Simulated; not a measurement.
Species: C$_{5}$H$_{9}$O, charge 0, multiplicity 2. It need not be the lowest isomer of its formula. SMILES: C[CH]C(=O)CC
Geometry from a B3LYP-D3(BJ)/def2-TZVP optimisation:
```
C
O 1 1.2318
C 1 1.4403 2 121.28
H 3 1.0850 1 118.29 2 180.00
C 3 1.4779 4 119.06 1 -180.00
H 5 1.0883 3 110.67 4 -180.00
H 5 1.0961 6 109.13 3 -122.33
H 5 1.0961 6 109.13 7 -115.33
C 1 1.5223 2 121.48 3 180.00
H 9 1.0956 1 107.94 2 -123.33
H 9 1.0956 10 105.29 1 115.10
C 9 1.5206 10 110.84 11 119.91
H 12 1.0900 9 110.95 10 62.23
H 12 1.0900 13 107.16 9 -121.25
H 12 1.0909 13 108.53 14 -117.01
```
Charge 0, spin multiplicity 2.

Wanted: atomisation energy (electronic, to ground-state atoms), in kcal/mol. Cores are frozen in the correlated levels unless marked. Open shells are spin-unrestricted. No spin-orbit coupling. Non-relativistic. The coupled-cluster limit lacks core correlation, which all-electron functionals hold. CBS(X,Y): correlation extrapolated as X^-3; Hartree-Fock from the larger set. The bracket is a focal-point correction in the basis named.

```tsv
level	program	atomisation energy (kcal/mol)
HF/cc-pVDZ	unnamed code	1080.9
PBE/def2-TZVPD	unnamed code	1503.8
PBE-D3(BJ)/def2-TZVPD	unnamed code + dftd3	1510.7
B97M-V/def2-TZVPD	unnamed code	1473.5
B3LYP-D4/def2-TZVPD	unnamed code + dftd4	1472.9
PBE0-D4/def2-TZVP	unnamed code + dftd4	1484.3
PBE0/def2-QZVPP	unnamed code	1480.5
r2SCAN0-D4/def2-TZVPD	unnamed code + dftd4	1459.4
HSE06-D3(BJ)/def2-TZVPD	unnamed code + dftd3	1484.7
HSE06-D4/def2-TZVPD	unnamed code + dftd4	1485.4
CAM-B3LYP-D4/def2-TZVPD	unnamed code + dftd4	1478.4
CAM-B3LYP/def2-TZVPD	unnamed code	1473.1
LC-wPBE-D3(BJ)/def2-TZVPD	unnamed code + dftd3	1479.3
wB97X-V/def2-TZVPD	unnamed code	1471.7
B2GP-PLYP/def2-TZVPD	unnamed code	1449.5
B2PLYP/def2-TZVPD	unnamed code	1453.4
RPA@PBE/cc-pVQZ	unnamed code	1388.2
SCS-MP2/STO-3G	unnamed code	1453.5
CCSD/6-31G*	unnamed code	1339.3
CCSD(T)/6-31G*	unnamed code	1352.6
RI-MP2/CBS(cc-pVTZ,cc-pVQZ)+[CCSD(T)-MP2]/cc-pVTZ	unnamed code	1467.7
```

The UHF reference is spin-contaminated (<S^2> 0.12 over the pure value in the largest basis).
